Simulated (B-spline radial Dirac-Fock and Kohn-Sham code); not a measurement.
## Cm⁶⁺: L3-M23M23 lines in intermediate coupling

System: the Cm⁶⁺ ion, configuration [Rn] 5f4.

Level of theory: Dirac-Fock ΔSCF + Breit + QED; a radial finite-basis atomic code. The two-hole levels come from diagonalising the Coulomb interaction among the jj configurations; intensities are independent-particle Coulomb rates. Kinetic energies are from the vacuum level. No correlation. Open outer shells are spectators and are not coupled to the holes.

```tsv
kinetic energy (eV)	J	leading jj holes (weight)	leading LS term (weight)	intensity (%)
6860.6	0	M2M2 (1.00)	³P0 (0.66)	0.0
7975.1	2	M2M3 (1.00)	¹D2 (0.67)	33.4
7988.0	1	M2M3 (1.00)	³P1 (1.00)	14.6
9062.6	0	M3M3 (1.00)	¹S0 (0.66)	12.3
9088.6	2	M3M3 (1.00)	³P2 (0.67)	39.7
```

The strongest line, by its leading LS label ³P2, lies at 9088.6 eV. The mean weight of the leading component is 1.00 in jj and 0.73 in LS coupling, so jj labels describe these levels better.

Values without a named source are computed, but for edge energies of neutral atoms, which are taken from tables.
